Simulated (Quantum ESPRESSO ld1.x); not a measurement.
Cf LXVII, configuration [Ar] 3d10 4s2 4p2. All-electron calculation, scalar-relativistic Kohn-Sham, revPBE, spin-unpolarised, spherical densities, point nucleus. Program: ld1.x of Quantum ESPRESSO 7.5.

Unscreened Slater integrals over Kohn-Sham orbitals (hartree).

| integral | value |
|---|---|
| F0(4p,4p) | 3.2644 |
| F2(4p,4p) | 1.6824 |
| F0(4p,4s) | 3.3435 |
| G1(4p,4s) | 2.2177 |
| F0(4p,3d) | 4.1159 |
| F2(4p,3d) | 1.2303 |
| G1(4p,3d) | 0.39684 |
| G3(4p,3d) | 0.40630 |
| F0(4p,3p) | 4.0487 |
| F2(4p,3p) | 1.3067 |
| G0(4p,3p) | 0.36130 |
| G2(4p,3p) | 0.43153 |
| F0(4s,4s) | 3.4335 |
| F0(4s,3d) | 4.2679 |
| G2(4s,3d) | 0.43506 |
| F0(4s,3p) | 4.1948 |
| G1(4s,3p) | 0.44646 |
| F0(3d,3d) | 7.2854 |
| F2(3d,3d) | 3.7429 |
| F4(3d,3d) | 2.4157 |
| F0(3d,3p) | 6.8304 |
| F2(3d,3p) | 3.2833 |
| G1(3d,3p) | 3.5680 |
| G3(3d,3p) | 2.3693 |
| F0(3p,3p) | 6.5754 |
| F2(3p,3p) | 3.2706 |

Derived for the open shells (J is the average intra-shell exchange parameter used in DFT+U). 4p: J = F2/5 = 0.3365 hartree.

The calculation behind this needed 0.67 s of wall time on one thread of Intel Xeon at 2.6 GHz. The host was shared with other jobs, which can slow a run.
